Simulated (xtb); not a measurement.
BCl$_{2}$, charge +1, singlet, from a rough starting geometry (a state made from the parent by changing its charge); xtb 6.7.1 with GFN2-xTB.

xtb was given this input:
```
$ xtb mol.xyz --gfn 2 --chrg 1 --opt vtight --json

# file mol.xyz
3

Cl    -1.56712902    -0.06887447    -0.04591623
B     -0.03205259    -0.01473575    -0.01813551
Cl     1.56812950    -0.01621492     0.00386709
```

The log (banner, timings and long lists left out):

```
   ID    Z sym.   atoms
    1   17 Cl     1, 3
    2    5 B      2

           -------------------------------------------------
          |                Calculation Setup                |
           -------------------------------------------------

           -------------------------------------------------
          |                 G F N 2 - x T B                 |
           -------------------------------------------------

          ...................................................
          :                      SETUP                      :
          :.................................................:
          :  # basis functions                  24          :
          :  # atomic orbitals                  22          :
          :  # shells                            8          :
          :  # electrons                        16          :
          :  max. iterations                   250          :
          :  Hamiltonian                  GFN2-xTB          :
          :  restarted?                      false          :
          :  GBSA solvation                  false          :
          :  PC potential                    false          :
          :  electronic temp.          300.0000000     K    :
          :  accuracy                    1.0000000          :
          :  -> integral cutoff          0.2500000E+02      :
          :  -> integral neglect         0.1000000E-07      :
          :  -> SCF convergence          0.1000000E-05 Eh   :
          :  -> wf. convergence          0.1000000E-03 e    :
          :  Broyden damping             0.4000000          :
          :  net charge                          1          :
          :  unpaired electrons                  0          :
          ...................................................

 iter      E             dE          RMSdq      gap      omega  full diag
   1     -9.7993696 -0.979937E+01  0.143E+01    4.07       0.0  T
   2     -9.7538886  0.454810E-01  0.809E+00    6.90       1.0  T
   3     -9.9047995 -0.150911E+00  0.582E+00    4.70       1.0  T
   4     -9.9370792 -0.322797E-01  0.122E+00    5.30       1.0  T
   5     -9.9402288 -0.314964E-02  0.749E-01    5.50       1.0  T
   6     -9.9392800  0.948792E-03  0.586E-01    5.58       1.0  T
   7     -9.9400675 -0.787452E-03  0.341E-01    5.41       1.0  T
   8     -9.9404635 -0.396014E-03  0.905E-02    5.48       1.0  T
   9     -9.9404735 -0.100428E-04  0.323E-02    5.47       1.8  T
  10     -9.9404755 -0.197304E-05  0.200E-02    5.48       2.9  T
  11     -9.9404760 -0.463374E-06  0.127E-02    5.48       4.5  T
  12     -9.9404764 -0.417422E-06  0.320E-03    5.48      18.0  T
  13     -9.9404764 -0.180196E-07  0.338E-04    5.48     170.6  T
  14     -9.9404764 -0.246978E-09  0.109E-04    5.48     531.3  T

   *** convergence criteria satisfied after 14 iterations ***

         :::::::::::::::::::::::::::::::::::::::::::::::::::::
         ::                     SUMMARY                     ::
         :::::::::::::::::::::::::::::::::::::::::::::::::::::
         :: total energy              -9.892956398187 Eh    ::
         :: gradient norm              0.051883813648 Eh/a0 ::
         :: HOMO-LUMO gap              5.476320443107 eV    ::
         ::.................................................::
         :: SCC energy                -9.940476437700 Eh    ::
         :: -> isotropic ES            0.155200907875 Eh    ::
         :: -> anisotropic ES         -0.006416548203 Eh    ::
         :: -> anisotropic XC         -0.003219127055 Eh    ::
         :: -> dispersion             -0.001473670893 Eh    ::
         :: repulsion energy           0.047520039513 Eh    ::
         :: add. restraining           0.000000000000 Eh    ::
         :: total charge               1.000000000000 e     ::
         :::::::::::::::::::::::::::::::::::::::::::::::::::::

      -----------------------------------------------------------
[...]
 * total energy  :    -9.8929564 Eh     change       -0.2642686E-10 Eh
 * total energy  :    -9.8937805 Eh     change       -0.8241104E-03 Eh
 * total energy  :    -9.8942608 Eh     change       -0.4803204E-03 Eh
 * total energy  :    -9.8942678 Eh     change       -0.6974635E-05 Eh
 * total energy  :    -9.8942752 Eh     change       -0.7424630E-05 Eh
 * total energy  :    -9.8942804 Eh     change       -0.5143838E-05 Eh
 * total energy  :    -9.8942804 Eh     change       -0.7242463E-07 Eh
   *** GEOMETRY OPTIMIZATION CONVERGED AFTER 7 ITERATIONS ***
         :: total energy              -9.894280444713 Eh    ::
[...]
         :::::::::::::::::::::::::::::::::::::::::::::::::::::

           -------------------------------------------------
          |                Property Printout                |
           -------------------------------------------------

    * Orbital Energies and Occupations

         #    Occupation            Energy/Eh            Energy/eV
      -------------------------------------------------------------
         1        2.0000           -1.2937653             -35.2051
         2        2.0000           -1.2891025             -35.0783
         3        2.0000           -0.8057931             -21.9267
         4        2.0000           -0.7629527             -20.7610
         5        2.0000           -0.7629527             -20.7610
         6        2.0000           -0.7546301             -20.5345
         7        2.0000           -0.7036371             -19.1469
         8        2.0000           -0.7036371             -19.1469 (HOMO)
         9                         -0.5026655             -13.6782 (LUMO)
        10                         -0.5026655             -13.6782
        11                         -0.3253623              -8.8536
        12                         -0.2764552              -7.5227
        13                         -0.2520830              -6.8595
        14                         -0.2520830              -6.8595
        15                         -0.2517320              -6.8500
        16                         -0.2517320              -6.8500
        17                         -0.2516851              -6.8487
        18                         -0.2516851              -6.8487
        19                         -0.2033065              -5.5323
       ...                                ...                  ...
        22                          0.9416139              25.6226
      -------------------------------------------------------------
                  HL-Gap            0.2009716 Eh            5.4687 eV
             Fermi-level           -0.6031513 Eh          -16.4126 eV

     #   Z          covCN         q      C6AA      α(0)
     1  17 Cl       0.846     0.305    90.460    14.550
     2   5 B        1.650     0.390    33.605    12.217
     3  17 Cl       0.846     0.305    90.458    14.550

 Mol. C6AA /au·bohr⁶  :        609.883657
 Mol. C8AA /au·bohr⁸  :      25179.847569
 Mol. α(0) /au        :         41.316693

Wiberg/Mayer (AO) data.
largest (>0.10) Wiberg bond orders for each atom

 ---------------------------------------------------------------------------
     #   Z sym  total        # sym  WBO       # sym  WBO       # sym  WBO
 ---------------------------------------------------------------------------
     1  17 Cl   1.983 --     2 B    1.746     3 Cl   0.237
     2   5 B    3.492 --     3 Cl   1.746     1 Cl   1.746
     3  17 Cl   1.983 --     2 B    1.746     1 Cl   0.237
 ---------------------------------------------------------------------------

Topologies differ in total number of bonds
Writing topology from bond orders to xtbtopo.mol

molecular dipole:
                 x           y           z       tot (Debye)
 q only:       -0.019      -0.063      -0.038
   full:       -0.020      -0.063      -0.038       0.193
molecular quadrupole (traceless):
                xx          xy          yy          xz          yz          zz
 q only:        5.374       0.137      -2.685       0.129       0.006      -2.689
  q+dip:        8.295       0.211      -4.145       0.199       0.007      -4.150
   full:        6.904       0.176      -3.450       0.166       0.006      -3.454

optimized geometry written to: xtbopt.xyz

           -------------------------------------------------
          | TOTAL ENERGY               -9.894280444713 Eh   |
          | GRADIENT NORM               0.000060845722 Eh/α |
          | HOMO-LUMO GAP               5.468714607455 eV   |
           -------------------------------------------------

normal termination of xtb
```
